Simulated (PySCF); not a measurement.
H8Al2N2, singlet, geometry from GFN2-xTB (such geometries of metal compounds can be far from the true shape), with bond 4-3 at 2.2 times its length; HF/3-21G (PySCF).

PySCF was given this input:
```python
from pyscf import gto, scf

mol = gto.M(
    atom='''
Al    1.399493   -0.054265   -0.082748
Al   -1.401114    0.052967   -0.049454
N     0.053378    1.372656    0.069067
H     0.104483    3.137392   -1.315836
H     0.079746    1.767903    1.014101
H     2.233194   -0.072631    1.225117
H     2.028186   -0.092765   -1.492921
N    -0.051338   -1.371023    0.097289
H    -0.089804   -2.185373   -0.515584
H    -0.054429   -1.747634    1.050264
H    -2.202497    0.097205    1.277850
H    -2.064208    0.063927   -1.444270
''',
    basis='3-21g',
    charge=0,
    spin=0,
    verbose=4,
)

mf = scf.RHF(mol)
mf.kernel()
mo_i, mo_e, stable_i, stable_e = mf.stability(internal=True, external=True, return_status=True, nroots=6, tol=1e-6)
print('internally stable:', stable_i, ' externally stable:', stable_e)
if not stable_e:
    umf = mf.to_uhf() if not hasattr(mf, 'xc') else mf.to_uks()
    umf.scf_summary = {}
    umf.kernel(umf.make_rdm1(mo_e, umf.mo_occ))
```

The log (banner, timings and long lists left out):

```
PySCF version 2.14.0

[INPUT] verbose = 4
[INPUT] num. atoms = 12
[INPUT] num. electrons = 48
[INPUT] charge = 0
[INPUT] spin (= nelec alpha-beta = 2S) = 0
[INPUT] symmetry False subgroup None
[INPUT] Mole.unit = angstrom
[INPUT] Symbol           X                Y                Z      unit          X                Y                Z       unit  Magmom
[INPUT]  1 Al     1.399493000000  -0.054265000000  -0.082748000000 AA    2.644658483246  -0.102545988150  -0.156371057356 Bohr   0.0
[INPUT]  2 Al    -1.401114000000   0.052967000000  -0.049454000000 AA   -2.647721729294   0.100093123640  -0.093454515764 Bohr   0.0
[INPUT]  3 N      0.053378000000   1.372656000000   0.069067000000 AA    0.100869801077   2.593943903241   0.130517714245 Bohr   0.0
[INPUT]  4 H      0.104483000000   3.137392000000  -1.315836000000 AA    0.197444254673   5.928811625401  -2.486569664843 Bohr   0.0
[INPUT]  5 H      0.079746000000   1.767903000000   1.014101000000 AA    0.150698099530   3.340852484797   1.916373152648 Bohr   0.0
[INPUT]  6 H      2.233194000000  -0.072631000000   1.225117000000 AA    4.220125043022  -0.137252698153   2.315135600549 Bohr   0.0
[INPUT]  7 H      2.028186000000  -0.092765000000  -1.492921000000 AA    3.832716069677  -0.175300443945  -2.821211815612 Bohr   0.0
[INPUT]  8 N     -0.051338000000  -1.371023000000   0.097289000000 AA   -0.097014759783  -2.590857980480   0.183849564933 Bohr   0.0
[INPUT]  9 H     -0.089804000000  -2.185373000000  -0.515584000000 AA   -0.169704964890  -4.129756450019  -0.974312554208 Bohr   0.0
[INPUT] 10 H     -0.054429000000  -1.747634000000   1.050264000000 AA   -0.102855903234  -3.302549625978   1.984711318490 Bohr   0.0
[INPUT] 11 H     -2.202497000000   0.097205000000   1.277850000000 AA   -4.162116120176   0.183690827938   2.414786528275 Bohr   0.0
[INPUT] 12 H     -2.064208000000   0.063927000000  -1.444270000000 AA   -3.900787784136   0.120804521965  -2.729274749926 Bohr   0.0

nuclear repulsion = 215.423982072659
number of shells = 40
number of NR pGTOs = 108
number of NR cGTOs = 60
basis = 3-21g
ecp = {}

******** <class 'pyscf.scf.hf.RHF'> ********
method = RHF
initial guess = minao
damping factor = 0
level_shift factor = 0
DIIS = <class 'pyscf.scf.diis.CDIIS'>
diis_start_cycle = 1
diis_space = 8
diis_damp = 0
SCF conv_tol = 1e-09
SCF conv_tol_grad = None
SCF max_cycles = 50
direct_scf = True
direct_scf_tol = 1e-13
Set gradient conv threshold to 3.16228e-05
Initial guess from minao.
init E= -593.406715104371
cycle= 1 E= -593.940977927023  delta_E= -0.534  |g|= 0.388  |ddm|= 2.71
cycle= 2 E= -593.992395681124  delta_E= -0.0514  |g|= 0.354  |ddm|= 0.726
cycle= 3 E= -594.02361205572  delta_E= -0.0312  |g|= 0.0622  |ddm|= 0.421
cycle= 4 E= -594.026937900651  delta_E= -0.00333  |g|= 0.0211  |ddm|= 0.172
cycle= 5 E= -594.027251107219  delta_E= -0.000313  |g|= 0.0082  |ddm|= 0.057
cycle= 6 E= -594.027283964235  delta_E= -3.29e-05  |g|= 0.00258  |ddm|= 0.0177
cycle= 7 E= -594.027287666493  delta_E= -3.7e-06  |g|= 0.000359  |ddm|= 0.00667
cycle= 8 E= -594.027287796109  delta_E= -1.3e-07  |g|= 0.000102  |ddm|= 0.000918
cycle= 9 E= -594.027287809448  delta_E= -1.33e-08  |g|= 3.26e-05  |ddm|= 0.000253
cycle= 10 E= -594.027287811208  delta_E= -1.76e-09  |g|= 8.59e-06  |ddm|= 0.000104
cycle= 11 E= -594.027287811329  delta_E= -1.21e-10  |g|= 1.4e-06  |ddm|= 3.15e-05
Extra cycle  E= -594.027287811327  delta_E= 1.59e-12  |g|= 7.69e-07  |ddm|= 3.44e-06
converged SCF energy = -594.027287811327
rhf_internal: lowest eigs of H = [0.43935806 0.82094103 0.86869    0.976594   1.02405639 1.11159652]
<class 'pyscf.scf.hf.RHF'> wavefunction is stable in the internal stability analysis
rhf_real2complex: lowest eigs of H = [0.07724981 0.10991776 0.18677985 0.21432823 0.23681056 0.25130452]
<class 'pyscf.scf.hf.RHF'> wavefunction is stable in the real -> complex stability analysis
rhf_external: lowest eigs of H = [-0.24974606  0.03838985  0.15355126  0.20026018  0.20703765  0.23270677]
<class 'pyscf.scf.hf.RHF'> wavefunction has an RHF/RKS -> UHF/UKS instability
internally stable: True  externally stable: False

******** <class 'pyscf.scf.uhf.UHF'> ********
method = UHF
initial guess = minao
damping factor = 0
level_shift factor = 0
DIIS = <class 'pyscf.scf.diis.CDIIS'>
diis_start_cycle = 1
diis_space = 8
diis_damp = 0
SCF conv_tol = 1e-09
SCF conv_tol_grad = None
SCF max_cycles = 50
direct_scf = True
direct_scf_tol = 1e-13
number electrons alpha = 24  beta = 24
Set gradient conv threshold to 3.16228e-05
init E= -593.929961363975
cycle= 1 E= -594.075665904052  delta_E= -0.146  |g|= 0.206  |ddm|= 0.542
cycle= 2 E= -594.107696870785  delta_E= -0.032  |g|= 0.0905  |ddm|= 0.285
cycle= 3 E= -594.114347930249  delta_E= -0.00665  |g|= 0.0353  |ddm|= 0.0852
cycle= 4 E= -594.116588694326  delta_E= -0.00224  |g|= 0.00796  |ddm|= 0.0904
cycle= 5 E= -594.116656460026  delta_E= -6.78e-05  |g|= 0.00311  |ddm|= 0.0121
cycle= 6 E= -594.116670508788  delta_E= -1.4e-05  |g|= 0.00149  |ddm|= 0.00649
cycle= 7 E= -594.116674012289  delta_E= -3.5e-06  |g|= 0.000622  |ddm|= 0.00385
cycle= 8 E= -594.116674766522  delta_E= -7.54e-07  |g|= 0.000145  |ddm|= 0.00205
cycle= 9 E= -594.116674808262  delta_E= -4.17e-08  |g|= 4.03e-05  |ddm|= 0.000482
cycle= 10 E= -594.116674811403  delta_E= -3.14e-09  |g|= 1.33e-05  |ddm|= 0.000104
cycle= 11 E= -594.116674811773  delta_E= -3.69e-10  |g|= 3.91e-06  |ddm|= 4e-05
Extra cycle  E= -594.116674811798  delta_E= -2.52e-11  |g|= 2.37e-06  |ddm|= 6.2e-06
converged SCF energy = -594.116674811798  <S^2> = 0.91658748  2S+1 = 2.1601736
```
